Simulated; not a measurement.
A nudged elastic band was laid between two geometries of F2GeH2O + H4Si (11 atoms, charge 0, multiplicity 1).

Method: RKS B3LYP-D4/def2-SVP.

```yaml
movable_images: 5
climbing_image: yes
spring: 5.0 eV/Å²
optimiser: quadratic models (default)
start_path: through a guess of the saddle point
force_threshold: 0.05 eV/Å
iteration_limit: 60
end_points: relaxed
```

Initial state:

```xyz
11
Properties=species:S:1:pos:R:3
Ge -0.370 0.520 -0.105
O -0.783 0.686 1.587
H -0.251 0.120 2.168
F 1.284 0.970 -0.357
H -1.312 1.319 -0.992
F -0.386 -1.166 -0.532
Si 1.575 -2.672 1.362
H 0.572 -3.661 0.888
H 2.321 -2.068 0.228
H 2.527 -3.331 2.300
H 0.879 -1.586 2.119
```

Final state:

```xyz
11
Properties=species:S:1:pos:R:3
Ge 0.543 -0.099 -0.197
O -0.501 -0.560 2.368
H -1.260 -0.747 1.792
F 0.867 -0.002 -1.915
H 0.694 1.339 0.326
F -1.189 -0.455 -0.194
Si 1.687 -1.985 0.718
H 0.681 -3.060 0.940
H 2.726 -2.466 -0.237
H 2.330 -1.597 2.003
H -0.522 -1.235 3.059
```

(1) What changes between the two ends?

(2) Give the energies along the band, and the barrier.

(3) What is the geometry of the highest image?

The band took 26 iterations and of the order of 16 core-minutes.

Results:

(1) Bonds broken: Ge1–O2, Si7–H11. Bonds formed: Ge1–Si7, O2–H11. F2GeH2O + H4Si becomes F2GeH4Si + H2O.

(2) It converged. The highest image is number 2 of 0 to 6, 2.53 eV above the first end and 2.41 eV above the last; the last end lies 0.12 eV above the first. Neighbouring images differ by up to 2.3 eV, so the band resolves the path poorly. A vibrational analysis at the climbing image gives one clearly imaginary mode, 1451i cm⁻¹, and a faint second one (27i cm⁻¹) that may be numerical noise or a soft torsion: probably a first-order saddle point. The orbitals stay closed-shell, which can raise the energy where a bond breaks towards radicals; this wasn't checked here.

| image | path coordinate (Å) | energy (eV) | Ge1–O2 (Å) | Si7–H11 (Å) | Ge1–Si7 (Å) |
| --- | --- | --- | --- | --- | --- |
| 0 | 0.00 | 0.00 | 1.75 | 1.50 | 4.01 |
| 1 | 1.39 | 0.24 | 1.76 | 1.49 | 3.56 |
| 2 | 2.78 | 2.53 | 1.97 | 1.88 | 2.82 |
| 3 | 4.58 | 0.48 | 2.64 | 2.79 | 2.40 |
| 4 | 6.39 | 0.31 | 3.15 | 3.32 | 2.39 |
| 5 | 8.19 | 0.25 | 2.91 | 3.34 | 2.39 |
| 6 | 10.00 | 0.12 | 2.81 | 3.31 | 2.39 |

(3) 
```xyz
11
Properties=species:S:1:pos:R:3:forces:R:3
Ge 0.064 -0.045 0.052 0.01 0.00 0.00
O -0.166 0.131 2.000 -0.01 -0.02 0.00
H -1.065 0.161 2.381 0.00 0.01 0.01
F 1.612 0.615 -0.384 0.01 0.01 0.00
H -0.960 1.025 -0.349 0.00 0.00 0.00
F -0.468 -1.365 -0.983 -0.01 -0.01 -0.01
Si 1.433 -2.295 1.052 0.00 0.00 0.00
H 0.573 -3.515 1.095 0.00 0.00 0.00
H 2.218 -2.295 -0.214 0.00 0.00 0.00
H 2.410 -2.357 2.186 0.00 0.00 0.00
H 0.404 -0.928 1.830 0.00 0.01 0.00
```

Time of the run: 4.3 min on 4 threads of Arm Neoverse V2, on a shared host, peak memory 0.31 GiB.
